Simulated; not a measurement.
`C=CC[SiH2]F` + `[SiH3]SCS` → `F[SiH2]S[SiH3]` + `C=CCCS`  (formal exchange of groups at the Si–C bond)

Computed with an electronic-structure code on PBE0-D4/def2-TZVP structures; ΔE is electronic, products minus reactants. CCSD(T)/CBS adds triple-zeta CCSD(T) − MP2 to the extrapolated MP2 energy (def2 sets, frozen cores). This one scheme is used for every species. Functionals use def2-TZVPP. One conformer a species, not always the lowest.

`C=CC[SiH2]F`:

Z-matrix (Å, degrees):
```
C
C 1 1.492
Si 1 1.870 2 107.9
H 1 1.094 2 111.6 3 120.0
H 1 1.094 2 111.4 3 -119.2
C 2 1.328 1 125.2 3 95.6
H 2 1.088 1 116.0 3 -81.2
F 3 1.604 1 110.2 2 171.7
H 3 1.483 1 110.1 2 -69.5
H 3 1.484 1 110.6 2 52.8
H 6 1.083 2 121.3 1 -177.6
H 6 1.086 2 121.6 1 2.9
```

`[SiH3]SCS`:

Cartesian coordinates in Å:
```
Si 1.347 0.496 0.837
S -0.428 -0.647 1.176
C -1.392 -0.190 -0.294
S -0.560 -0.351 -1.884
H 0.980 1.856 0.365
H 1.990 0.565 2.173
H 2.286 -0.132 -0.122
H -2.292 -0.803 -0.265
H -1.690 0.857 -0.231
H -0.242 -1.650 -1.757
```

`F[SiH2]S[SiH3]`:

Cartesian coordinates in Å:
```
F 1.902 0.758 -0.951
Si 1.565 -0.388 0.112
S -0.239 -1.377 -0.373
Si -1.597 0.266 -0.117
H 2.633 -1.408 0.055
H 1.476 0.277 1.430
H -2.905 -0.321 0.260
H -1.737 1.035 -1.376
H -1.097 1.158 0.960
```

`C=CCCS`:

Z-matrix (Å, degrees):
```
C
C 1 1.496
C 1 1.516 2 116.1
H 1 1.095 2 109.0 3 123.7
H 1 1.099 2 107.8 3 -122.1
C 2 1.326 1 126.9 3 10.8
H 2 1.088 1 114.8 3 -170.3
S 3 1.814 1 114.5 2 73.6
H 3 1.092 1 109.8 2 -170.0
H 3 1.092 1 111.4 2 -51.8
H 6 1.083 2 121.0 1 178.7
H 6 1.085 2 122.5 1 -1.0
H 8 1.342 3 96.8 1 -53.8
```

| level | ΔE (kcal/mol) | difference from CCSD(T)/CBS |
| --- | --- | --- |
| PBE-D4 | -17.6 | 1.6 |
| r2SCAN-D4 | -18.8 | 0.4 |
| ωB97X-V | -18.9 | 0.3 |
| r2SCAN | -18.7 | 0.5 |
| MP2/def2-TZVPP | -19.4 | -0.2 |
| SCS-MP2/def2-TZVPP | -19.0 | 0.2 |
| CCSD/def2-TZVPP | -19.4 | -0.2 |
| CCSD(T)/def2-TZVPP | -19.2 | 0.0 |
| MP2/CBS(def2) | -19.4 | -0.2 |
| CCSD/CBS(def2) | -19.4 | -0.2 |
| CCSD(T)/CBS | -19.2 | 0 |

Largest T1 diagnostic among the species: 0.012.

From PBE to PBE0 (25 % exact exchange), in def2-TZVPP and without D4, ΔE moves by −1.2 kcal/mol.

CCSD(T)/CBS has its own doubt, a few kJ/mol and more with outer-core shells, so smaller differences from it don't rank the levels.

Wall times of runs on species here (9 to 13 atoms): PBE-D4/def2-TZVPP single point (4 runs), 3.1 to 4.9 s each on 2 to 4 threads; r2SCAN-D4/def2-TZVPP single point (4 runs), 6 to 8.5 s each on 2 to 4 threads; PBE0-D4/def2-TZVP relaxation (4 runs), 7.5 s to 2 min each on 2 to 4 threads, plus one NVIDIA H100 GPU for one of the runs; PBE0-D4/def2-TZVP vibrational analysis (3 runs), 81 s to 8.5 min each on 2 threads, plus one NVIDIA H100 GPU for one of the runs. They ran on AMD EPYC 7R13 or Arm Neoverse V1 (where recorded). Some hosts and some GPUs were shared with other jobs. The program was a development build.
